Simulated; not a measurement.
Reactions of C$_{2}$H$_{8}$FGaSi, SMILES `C[Si](C)(F)[GaH2]`.

Computed with an electronic-structure code on PBE0-D4/def2-TZVP structures; ΔE is electronic, products minus reactants. CBS: MP2 limit from def2 TZ/QZ plus the TZ coupled-cluster correction, frozen cores. This one scheme is used for every species, atoms too. Functionals use def2-TZVPP. Open shells (•) are unrestricted, without spin–orbit coupling. Spin–orbit coupling would lower the free atoms: a little for C, F, Si; clearly for Ga. def2 core potentials past Kr. Bonds to Ga, Ge, I are less sure, by a few kJ/mol each and by 10 to 20 or more in all where they break to atoms, as the def2 sets lack core-valence functions. Scalar relativity is left out up to krypton. Each species was taken in one conformer, which may not be the lowest.

| reaction | CCSD(T)/CBS(def2) (kJ/mol) |
| --- | --- |
| `C[Si](C)(F)[GaH2]` + HI → `C[Si](C)(F)I` + `[GaH3]` | -98 |
| `C[Si](C)(F)[GaH2]` + NH₃ → `C[Si](C)(N)F` + `[GaH3]` | -68 |
| `C[Si](C)(F)[GaH2]` + H–F → `C[Si](C)(F)F` + `[GaH3]` | -158 |
| `C[Si](C)(F)[GaH2]` + CH₄ → `C[Si](C)(C)[GaH2]` + H–F | 143 |
| `C[Si](C)(F)[GaH2]` + `[AlH2][BH]Cl` → `Cl[BH][GaH2]` + `C[Si](C)(F)[AlH2]` | 2 |
| `C[Si](C)(F)[GaH2]` → `C[Si]F` + `[CH3][GaH2]` | ? |
| `C[Si](C)(F)[GaH2]` → 2 C• + F• + Ga• + 8 H• + Si• | ? |
| `C[Si](C)(F)[GaH2]` + `[CH3][Ge][OH]` → `C[Si](C)(C)[GaH2]` + `[OH][Ge][F]` | -7 |
| `C[Si](C)(F)[GaH2]` → `C[Si]C` + `[F][GaH2]` | ? |
| `C[Si](C)(F)[GaH2]` + H₂S → `C[Si](C)(F)S` + `[GaH3]` | -63 |

Question: Fill in the missing values. (Best estimate.)

Answer: Computed: `C[Si](C)(F)[GaH2]` → `C[Si]F` + `[CH3][GaH2]`: +211.3 kJ/mol; `C[Si](C)(F)[GaH2]` → 2 C• + F• + Ga• + 8 H• + Si•: +4526.5 kJ/mol; `C[Si](C)(F)[GaH2]` → `C[Si]C` + `[F][GaH2]`: +278.8 kJ/mol.

Largest T1 diagnostic: 0.015, for `[OH][Ge][F]`.

Wall-clock times of runs on species here (2 to 16 atoms): PBE0-D4/def2-TZVPP single point (21 runs), 0.15 to 6.5 s each on 2 to 4 threads, plus one NVIDIA H100 GPU for 2 of the runs; PBE0-D4/def2-TZVP vibrational analysis (19 runs), 1.2 s to 3 min each on 2 to 4 threads, plus one NVIDIA H100 GPU for one of the runs. They ran on various AMD EPYC, Arm Neoverse and Intel Xeon processors (where recorded). Some hosts and some GPUs were shared with other jobs. The program was a development build.
